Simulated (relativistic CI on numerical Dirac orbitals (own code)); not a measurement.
# Fm XXVI: computed level list

These numbers are calculated, not measured: Dirac-Coulomb-Breit CI, KLI orbitals optimised for each configuration, model QED (radiative potential, 1s self-energy scaled to tabulated hydrogen-like ionisation energies), unscaled Slater integrals (own radial code, finite nucleus).

CI space (outside the closed core [Kr] 4d10): 4f14.5s2.5p6.5d7, 4f14.5s2.5p6.5d6.5f, 4f14.5s2.5p5.5d8, 4f14.5s2.5p6.5d6.6s, 4f14.5s2.5p6.5d6.5g, 4f14.5s.5p6.5d8, 4f14.5s2.5p5.5d7.5f, 4f14.5s2.5p6.5d6.6p, 4f14.5s2.5p6.5d5.5f.6s, 4f14.5s2.5p5.5d7.5g, 4f14.5s2.5p6.5d5.6s.6p, 4f14.5s.5p6.5d7.5f, 4f14.5s2.5p6.5d6.6d, 4f14.5s2.5p5.5d7.6s, 4f14.5s2.5p6.5d6.7s, 4f14.5s2.5p6.5d6.6f, 4f14.5s2.5p6.5d6.7p, 4f14.5s2.5p6.5d6.8s, 4f14.5s2.5p6.5d6.7f, 4f13.5s2.5p6.5d8, 4f14.5p6.5d8.5f, 4f14.5s2.5p6.5d5.6s2, 4f14.5s2.5p6.5d4.5f.6s2, 4f14.5s2.5p6.5d4.5g.6s2, 4f14.5s2.5p5.5d5.5f.6s2, 4f14.5p6.5d9, 4f14.5p5.5d10, 4f14.5p5.5d9.5f, 4f14.5p6.5d8.6s, 4f14.5p5.5d9.6s, 4f14.5p5.5d8.5f.6s. Double excitations out of closed p, d and f shells are left out; levels of such configurations are missing from the list, as are those of other unlisted configurations, and high levels can miss mixing partners. These lack a partner that the ground configuration has and come out too high: 4f14.5s2.5p5.5d7.5g, 4f13.5s2.5p6.5d8.

The lowest level is 4f14.5s2.5p6.5d7 4F_9/2, with 58 % of that term; Hund's rules for 4f14.5s2.5p6.5d7 give 4F with J = 9/2, in agreement.

```tsv
No.	Configuration	Term	J	E (cm⁻¹)	%	Next component (%)	jj configuration (%)
1	4f14.5s2.5p6.5d7	4F	9/2	0	58	35 2G	5d5/2^3 (98)
2	4f14.5s2.5p6.5d7	2P	3/2	27122	49	27 2D	5d5/2^3 (98)
3	4f14.5s2.5p6.5d7	2D	5/2	45192	48	24 4P	5d5/2^3 (96)
4	4f14.5s2.5p6.5d7	4F	7/2	135175	85	13 2G	5d3/2^3 5d5/2^4 (98)
5	4f14.5s2.5p6.5d7	2H	9/2	151017	36	35 4F	5d3/2^3 5d5/2^4 (98)
6	4f14.5s2.5p6.5d7	4P	3/2	156627	36	31 4F	5d3/2^3 5d5/2^4 (98)
7	4f14.5s2.5p6.5d7	4P	5/2	159405	58	22 4F	5d3/2^3 5d5/2^4 (97)
8	4f14.5s2.5p6.5d7	4P	1/2	164400	51	48 2P	5d3/2^3 5d5/2^4 (99)
9	4f14.5s2.5p6.5d7	2H	11/2	168830	99	1 4f14.5s2.5p5.5d7.5f 2H	5d3/2^3 5d5/2^4 (99)
10	4f14.5s2.5p6.5d7	2F	7/2	182808	53	43 2G	5d3/2^3 5d5/2^4 (97)
11	4f14.5s2.5p6.5d7	2F	5/2	191394	61	31 2D	5d3/2^3 5d5/2^4 (97)
12	4f14.5s2.5p6.5d7	2D	3/2	233999	86	7 4F	5d3/2^3 5d5/2^4 (96)
13	4f14.5s2.5p6.5d7	4F	5/2	288666	61	33 2D	5d3/2^2 5d5/2^5 (98)
14	4f14.5s2.5p6.5d7	4P	3/2	295599	37	33 4F	5d3/2^2 5d5/2^5 (97)
15	4f14.5s2.5p6.5d7	2H	9/2	307753	57	37 2G	5d3/2^2 5d5/2^5 (99)
16	4f14.5s2.5p6.5d7	2P	1/2	308442	51	48 4P	5d3/2^2 5d5/2^5 (99)
17	4f14.5s2.5p6.5d7	2F	7/2	314131	45	43 2G	5d3/2^2 5d5/2^5 (96)
18	4f14.5s2.5p6.5d7	2D	5/2	368168	70	20 2F	5d3/2^2 5d5/2^5 (97)
19	4f14.5s2.5p6.5d7	2D	3/2	458217	54	23 4F	5d3/2 5d5/2^6 (97)
20	4f14.5s2.5p5.5d8	4G°	11/2	1151774	87	8 2H°	5p3/2^3 5d5/2^4 (93)
21	4f14.5s2.5p5.5d8	2D°	5/2	1162214	51	16 2F°	5p3/2^3 5d5/2^4 (88)
22	4f14.5s2.5p5.5d8	4F°	9/2	1163050	45	26 2G°	5p3/2^3 5d5/2^4 (76)
23	4f14.5s2.5p5.5d8	2P°	1/2	1173374	37	24 2S°	5p3/2^3 5d5/2^4 (73)
24	4f14.5s2.5p5.5d8	2F°	7/2	1175817	48	38 4D°	5p3/2^3 5d5/2^4 (90)
25	4f14.5s2.5p5.5d8	4D°	7/2	1187915	24	18 2F°	5p3/2^3 5d5/2^4 (46)
26	4f14.5s2.5p5.5d8	2P°	3/2	1201246	22	14 2D°	5p3/2^3 5d5/2^4 (50)
27	4f14.5s2.5p6.5d6.5f	4G°	9/2	1210325	22	19 2H°	5d5/2^2 5f5/2 (88)
28	4f14.5s2.5p6.5d6.5f	4H°	11/2	1215502	22	21 4G°	5d5/2^2 5f5/2 (82)
29	4f14.5s2.5p6.5d6.5f	4F°	5/2	1219639	15	15 4D°	5d5/2^2 5f5/2 (66)
30	4f14.5s2.5p6.5d6.5f	4D°	3/2	1229335	26	14 6D°	5d5/2^2 5f5/2 (92)
31	4f14.5s2.5p6.5d6.5f	4D°	1/2	1231499	54	26 2P°	5d5/2^2 5f5/2 (85)
32	4f14.5s2.5p6.5d6.5f	4F°	5/2	1231940	14	13 4D°	5d5/2^2 5f5/2 (82)
33	4f14.5s2.5p6.5d6.5f	4H°	13/2	1232925	28	20 6G°	5d5/2^2 5f5/2 (57)
34	4f14.5s2.5p6.5d6.5f	2G°	7/2	1238709	15	14 4F°	5d5/2^2 5f5/2 (54)
35	4f14.5s2.5p5.5d8	2P°	3/2	1245378	31	12 4D°	5p3/2^3 5d5/2^4 (60)
36	4f14.5s2.5p6.5d6.5f	2G°	9/2	1246961	19	18 4G°	5d5/2^2 5f5/2 (83)
37	4f14.5s2.5p6.5d6.5f	4F°	7/2	1251868	25	17 4G°	5d5/2^2 5f5/2 (81)
38	4f14.5s2.5p5.5d8	2D°	5/2	1253225	23	14 4f14.5s2.5p6.5d6.5f 4F°	5p3/2^3 5d5/2^4 (43)
39	4f14.5s2.5p6.5d6.5f	4F°	3/2	1256806	18	16 4f14.5s2.5p5.5d8 2P°	5d5/2^2 5f5/2 (36)
40	4f14.5s2.5p6.5d6.5f	4H°	13/2	1259953	29	26 2I°	5d5/2^2 5f7/2 (55)
41	4f14.5s2.5p6.5d6.5f	4I°	15/2	1262403	40	33 6H°	5d5/2^2 5f7/2 (96)
42	4f14.5s2.5p6.5d6.5f	4F°	7/2	1264686	23	20 4D°	5d5/2^2 5f7/2 (70)
43	4f14.5s2.5p6.5d6.6s	4F	9/2	1275561	40	35 6D	5d5/2^2 6s (96)
44	4f14.5s2.5p6.5d6.5f	4G°	11/2	1279727	38	18 2H°	5d5/2^2 5f7/2 (91)
45	4f14.5s2.5p6.5d6.5f	4F°	9/2	1282466	29	23 2G°	5d5/2^2 5f7/2 (82)
46	4f14.5s2.5p6.5d6.5f	2F°	5/2	1283590	29	20 4G°	5d5/2^2 5f5/2 (63)
47	4f14.5s2.5p6.5d6.5f	4F°	9/2	1285179	22	20 4G°	5d5/2^2 5f7/2 (62)
48	4f14.5s2.5p6.5d6.6s	2F	7/2	1292487	27	23 4D	5d5/2^2 6s (98)
49	4f14.5s2.5p6.5d6.6s	4P	5/2	1295662	41	20 2D	5d5/2^2 6s (96)
50	4f14.5s2.5p6.5d6.5f	4D°	1/2	1297197	20	19 4f14.5s2.5p5.5d8 2S°	5d5/2^2 5f7/2 (33)
51	4f14.5s2.5p6.5d6.5f	4D°	3/2	1297434	30	17 2D°	5d5/2^2 5f7/2 (51)
52	4f14.5s2.5p5.5d8	4G°	9/2	1298100	48	26 2G°	5p3/2^3 5d3/2^3 5d5/2^5 (86)
53	4f14.5s2.5p5.5d8	4F°	7/2	1299044	31	20 4D°	5p3/2^3 5d3/2^3 5d5/2^5 (81)
54	4f14.5s2.5p6.5d6.5f	2I°	11/2	1299806	16	14 4H°	5d5/2^2 5f7/2 (49)
55	4f14.5s2.5p5.5d8	4D°	5/2	1302038	24	13 4f14.5s2.5p6.5d6.5f 4D°	5p3/2^3 5d3/2^3 5d5/2^5 (49)
56	4f14.5s2.5p6.5d6.6s	2P	3/2	1305794	28	27 2D	5d5/2^2 6s (97)
57	4f14.5s2.5p5.5d8	2D°	3/2	1311118	33	23 4D°	5p3/2^3 5d3/2^3 5d5/2^5 (70)
58	4f14.5s2.5p6.5d6.5f	4P°	1/2	1312905	18	17 4f14.5s2.5p5.5d8 2P°	5p3/2^3 5d3/2^3 5d5/2^5 (46)
59	4f14.5s2.5p6.5d6.5f	2F°	5/2	1316369	17	15 4G°	5d5/2^2 5f7/2 (40)
60	4f14.5s2.5p6.5d6.5f	4S°	3/2	1318833	15	14 6P°	5d3/2^3 5d5/2^3 5f5/2 (34)
61	4f14.5s2.5p5.5d8	4P°	5/2	1323399	41	13 4D°	5p3/2^3 5d3/2^3 5d5/2^5 (77)
62	4f14.5s2.5p5.5d8	2G°	7/2	1325988	19	16 4f14.5s2.5p6.5d6.5f 2G°	5d3/2^3 5d5/2^3 5f5/2 (46)
63	4f14.5s2.5p6.5d6.5f	2D°	3/2	1327964	19	13 4P°	5d5/2^2 5f7/2 (43)
64	4f14.5s2.5p6.5d6.5f	2F°	7/2	1330940	21	15 4f14.5s2.5p5.5d8 2G°	5d5/2^2 5f7/2 (39)
65	4f14.5s2.5p6.5d6.5f	4G°	7/2	1333108	15	14 2F°	5d3/2^3 5d5/2^3 5f5/2 (34)
66	4f14.5s2.5p5.5d8	4D°	5/2	1333668	24	18 2F°	5p3/2^3 5d3/2^3 5d5/2^5 (52)
67	4f14.5s2.5p6.5d6.5f	2F°	5/2	1334540	17	16 4G°	5d5/2^2 5f7/2 (41)
68	4f14.5s2.5p6.5d6.5f	4G°	7/2	1334963	17	15 2G°	5d5/2^2 5f7/2 (41)
69	4f14.5s2.5p6.5d6.6s	4P	1/2	1337257	40	30 2S	5d5/2^2 6s (91)
70	4f14.5s2.5p6.5d6.5f	6G°	9/2	1338009	25	18 4I°	5d3/2^3 5d5/2^3 5f5/2 (84)
```

Energies count from the lowest computed level; ° marks odd parity. Filled j subshells are mostly left out of the jj labels.

The mean weight of the leading LS term, summed over parents, in these 70 levels is 37 %, and that of the leading jj configuration (from the same eigenvectors) 75 %, so jj coupling describes them better and the LS labels are nominal.

At this charge energies of transitions that change n are usually good to better than 1 %, and those within a shell (Δn = 0) to a few per cent. Terms inside the open d or f shell come out 10 to 20 % too wide with unscaled integrals.

LS names give the leading component of a level, which can be under half, so a name can repeat, a term be missing and a line seem to break the LS rules.

The calculation behind this needed 18 s (wall time) on one thread of Arm Neoverse V1. The host was shared with other jobs, which can slow a run.
